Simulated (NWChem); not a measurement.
System: CH7AlS; SMILES of its parts S.[CH3][AlH2]

NWChem input:

```
start job
memory heap 200 mb stack 900 mb global 1100 mb
geometry units angstroms
  Al    -0.504998    -0.626515    -0.777608
  H     -0.144390    -2.084267    -0.356366
  H     -2.008322    -0.232709    -0.653212
  C      0.774477     0.498404    -1.827682
  H      0.576028     1.579130    -1.798131
  H      0.703302     0.225863    -2.888362
  H      1.836810     0.377380    -1.573283
  S      0.059734     0.291998     1.495332
  H      1.360960     0.138234     1.262311
  H      0.064892     1.539358     1.031538
end
basis spherical
  * library def2-svp
end
dft
  xc xpbe96 cpbe96
  disp vdw 4
  iterations 150
end
driver
  maxiter 120
end
task dft optimize
task dft freq
```

Parts of the log:

```
             Northwest Computational Chemistry Package (NWChem) 7.3.0
             --------------------------------------------------------

 C1  symmetry detected

                             Geometry "geometry" -> ""
                             -------------------------

 Output coordinates in angstroms (scale by  1.889725989 to convert to a.u.)

  No.       Tag          Charge          X              Y              Z
 ---- ---------------- ---------- -------------- -------------- --------------
    1 Al                  13.0000    -0.79939776    -0.77768750    -0.00083395
    2 H                    1.0000    -1.59336903    -0.54098221     1.32056836
    3 H                    1.0000    -1.59422155    -0.55479433    -1.32337483
    4 C                    6.0000     0.95760095    -1.73586775    -0.00006692
    5 H                    1.0000     1.57575896    -1.57449018    -0.89452872
    6 H                    1.0000     0.77520103    -2.81770467     0.02724057
    7 H                    1.0000     1.61062550    -1.53540949     0.86091651
    8 S                   16.0000     0.11880321     1.56447936    -0.00328406
    9 H                    1.0000     0.94548378     1.26875257     0.99685401
   10 H                    1.0000     1.02623513     1.24810261    -0.92388796

 Effective nuclear repulsion energy (a.u.)     142.2603828664

                                Z-matrix (autoz)
                                --------

 Units are Angstrom for bonds and degrees for angles

      Type          Name      I     J     K     L     M      Value
      ----------- --------  ----- ----- ----- ----- ----- ----------
    1 Stretch                  1     2                       1.55966
    2 Stretch                  1     3                       1.55902
    3 Stretch                  1     4                       2.00129
    4 Stretch                  1     8                       2.51572
    5 Stretch                  4     5                       1.09919
    6 Stretch                  4     6                       1.09745
    7 Stretch                  4     7                       1.09905
    8 Stretch                  8     9                       1.33084
    9 Stretch                  8    10                       1.33080
   10 Bend                     1     4     5               115.03196
   11 Bend                     1     4     6               109.03014
   12 Bend                     1     4     7               115.76090
   13 Bend                     1     8     9                91.09476
   14 Bend                     1     8    10                91.61667
   15 Bend                     2     1     3               115.94411
   16 Bend                     2     1     4               121.28312
   17 Bend                     2     1     8                92.59811
   18 Bend                     3     1     4               121.08890
   19 Bend                     3     1     8                92.98903
   20 Bend                     4     1     8                97.19919
   21 Bend                     5     4     6               104.97774
   22 Bend                     5     4     7               106.05456
   23 Bend                     6     4     7               105.01420
   24 Bend                     9     8    10                92.49223
   25 Torsion                  2     1     4     5        -161.36139
   26 Torsion                  2     1     4     6          81.07088
   27 Torsion                  2     1     4     7         -37.01044
   28 Torsion                  2     1     8     9          73.26295
   29 Torsion                  2     1     8    10         165.78755
   30 Torsion                  3     1     4     5          34.02599
   31 Torsion                  3     1     4     6         -83.54175
   32 Torsion                  3     1     4     7         158.37693
   33 Torsion                  3     1     8     9        -170.57507
   34 Torsion                  3     1     8    10         -78.05046
   35 Torsion                  4     1     8     9         -48.71980
   36 Torsion                  4     1     8    10          43.80481
   37 Torsion                  5     4     1     8         -63.87949
   38 Torsion                  6     4     1     8         178.55277
   39 Torsion                  7     4     1     8          60.47146

  pbe96 is a nonlocal functional; adding pw91lda local functional.

                           NWChem Geometry Optimization
                           ----------------------------

 maximum gradient threshold         (gmax) =   0.000450
 rms gradient threshold             (grms) =   0.000300
 maximum cartesian step threshold   (xmax) =   0.001800
 rms cartesian step threshold       (xrms) =   0.001200
 fixed trust radius                (trust) =   0.300000
 source of zmatrix                         =   autoz

          -------------------
          Energy Minimization
          -------------------

 Using diagonal initial Hessian
 Scaling for Hessian diagonals: bonds = 1.00  angles = 0.25  torsions = 0.10

          --------
          Step   0

                                 NWChem DFT Module
                                 -----------------

 Summary of "ao basis" -> "ao basis" (spherical)
 ------------------------------------------------------------------------------
       Tag                 Description            Shells   Functions and Types
 ---------------- ------------------------------  ------  ---------------------
 Al                         def2-svp                 8       18   4s3p1d
 H                          def2-svp                 3        5   2s1p
 C                          def2-svp                 6       14   3s2p1d
 S                          def2-svp                 8       18   4s3p1d

[...]

      ----------------------
      Optimization converged
      ----------------------

  Step       Energy      Delta E   Gmax     Grms     Xrms     Xmax
  ---- ---------------- -------- -------- -------- -------- --------
@   14    -682.31980806 -1.2D-08  0.00002  0.00001  0.00038  0.00086
                                     ok       ok       ok       ok

                                Z-matrix (autoz)
                                --------

 Units are Angstrom for bonds and degrees for angles

[...]

 Rotational Constants
 --------------------
 A=   0.356759 cm-1  (  0.513285 K)
 B=   0.100459 cm-1  (  0.144535 K)
 C=   0.084212 cm-1  (  0.121160 K)

 Temperature                      =   298.15K
 frequency scaling parameter      =   1.0000

 Zero-Point correction to Energy  =   40.721 kcal/mol  (  0.064893 au)
 Thermal correction to Energy     =   45.416 kcal/mol  (  0.072375 au)
 Thermal correction to Enthalpy   =   46.008 kcal/mol  (  0.073319 au)

 Total Entropy                    =   82.417 cal/mol-K
   - Translational                =   38.960 cal/mol-K (mol. weight =  78.0084)
   - Rotational                   =   25.772 cal/mol-K (symmetry #  =        1)
   - Vibrational                  =   17.685 cal/mol-K

 Cv (constant volume heat capacity) =   24.645 cal/mol-K
   - Translational                  =    2.979 cal/mol-K
   - Rotational                     =    2.979 cal/mol-K
   - Vibrational                    =   18.686 cal/mol-K

[normal modes left out]

 ----------------------------------------------------------------------------
 Normal Eigenvalue ||           Projected Infra Red Intensities
  Mode   [cm**-1]  || [atomic units] [(debye/angs)**2] [(KM/mol)] [arbitrary]
 ------ ---------- || -------------- ----------------- ---------- -----------
    1       -0.000 ||    0.003883           0.090         3.786       0.918
    2        0.000 ||    0.000004           0.000         0.004       0.001
    3        0.000 ||    0.004211           0.097         4.105       0.995
    4        0.000 ||    0.003008           0.069         2.932       0.711
    5        0.000 ||    0.000216           0.005         0.211       0.051
    6        0.000 ||    0.001497           0.035         1.460       0.354
    7      106.741 ||    0.014749           0.340        14.378       3.486
    8      112.411 ||    0.003174           0.073         3.094       0.750
    9      122.499 ||    0.000935           0.022         0.911       0.221
   10      208.723 ||    0.009643           0.222         9.401       2.279
   11      272.794 ||    0.013813           0.319        13.465       3.265
   12      393.702 ||    0.001983           0.046         1.933       0.469
   13      394.205 ||    0.011144           0.257        10.864       2.634
   14      548.892 ||    0.036167           0.834        35.257       8.548
   15      570.076 ||    0.001069           0.025         1.042       0.253
   16      611.294 ||    0.048950           1.129        47.719      11.569
   17      695.916 ||    0.334886           7.726       326.464      79.147
   18      720.838 ||    0.079429           1.832        77.431      18.772
   19      748.487 ||    0.226303           5.221       220.612      53.485
   20     1138.684 ||    0.001928           0.044         1.880       0.456
   21     1164.537 ||    0.015975           0.369        15.574       3.776
   22     1378.863 ||    0.000780           0.018         0.761       0.184
   23     1384.368 ||    0.001994           0.046         1.944       0.471
   24     1824.546 ||    0.276435           6.378       269.483      65.333
   25     1828.055 ||    0.138863           3.204       135.371      32.819
   26     2602.853 ||    0.002093           0.048         2.041       0.495
   27     2625.596 ||    0.001625           0.037         1.584       0.384
   28     2952.697 ||    0.008364           0.193         8.154       1.977
   29     3041.119 ||    0.011688           0.270        11.394       2.762
   30     3050.629 ||    0.014540           0.335        14.174       3.436
 ----------------------------------------------------------------------------
```

Level: PBE-D3(BJ)/def2-SVP.
